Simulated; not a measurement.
Consider the isomerisation: `C[SiH](Cl)[NH][AlH2]` → `[NH2][AlH][CH2][SiH2]Cl`.

Calculated with an electronic-structure code (gas phase, PBE0-D4/def2-TZVP geometries, no zero-point term in ΔE). CCSD(T)/CBS is the MP2 limit (def2-TZVPP, def2-QZVPP) plus CCSD(T) − MP2 in def2-TZVPP, frozen cores. Functionals use def2-TZVPP. B3LYP here is the variant with VWN-RPA as its local correlation; programs differ in this. Each species was taken in one conformer, which may not be the lowest.

```
             level  ΔE (kJ/mol)  difference from CCSD(T)/CBS
            PBE-D4         47.6                         -6.8
         r2SCAN-D4         52.9                         -1.5
           PBE0-D4         50.9                         -3.5
          B3LYP-D4         55.4                          1.0
           ωB97X-V         55.6                          1.2
           ωB97M-V         54.9                          0.5
            B2PLYP         57.0                          2.6
               PBE         47.9                         -6.5
            r2SCAN         53.0                         -1.4
              PBE0         51.2                         -3.2
             B3LYP         55.8                          1.4
     HF/def2-TZVPP         68.1                         13.7
    MP2/def2-TZVPP         56.6                          2.2
SCS-MP2/def2-TZVPP         58.8                          4.4
   CCSD/def2-TZVPP         57.3                          2.9
CCSD(T)/def2-TZVPP         56.0                          1.6
     HF/def2-QZVPP         68.8                         14.4
    MP2/def2-QZVPP         55.9                          1.5
SCS-MP2/def2-QZVPP         58.2                          3.8
      HF/CBS(def2)         68.9                         14.5
     MP2/CBS(def2)         55.0                          0.6
    CCSD/CBS(def2)         55.7                          1.3
       CCSD(T)/CBS         54.4                            0
```

Largest T1 diagnostic among the species: 0.010.

From PBE to PBE0 (25 % exact exchange), in def2-TZVPP and without D4, ΔE moves by +3.3 kJ/mol. In def2-TZVPP, CCSD(T) changes the Hartree–Fock value by −12.2 kJ/mol (the triples alone add −1.3 kJ/mol) and MP2 changes it by −11.5 kJ/mol.

CCSD(T)/CBS has its own doubt, a few kJ/mol and more with outer-core shells, so smaller differences from it don't rank the levels.

Wall-clock times of runs on species here (12 atoms): PBE-D4/def2-TZVPP single point (2 runs), 2.6 to 3.9 s each; r2SCAN-D4/def2-TZVPP single point (2 runs), 4.2 to 8 s each; B3LYP-D4/def2-TZVPP single point (2 runs), 5.5 to 8 s each; wB97M-V/def2-TZVPP single point (2 runs), 11 to 19 s each; MP2/def2-QZVPP single point (2 runs), 23 to 33 s each; CCSD(T)/def2-TZVPP single point (2 runs), 2 to 4.4 min each. They ran on 4 threads of Arm Neoverse V1 or Intel Xeon Platinum 8488C. The hosts were shared, so the times are rough. The program was a development build.
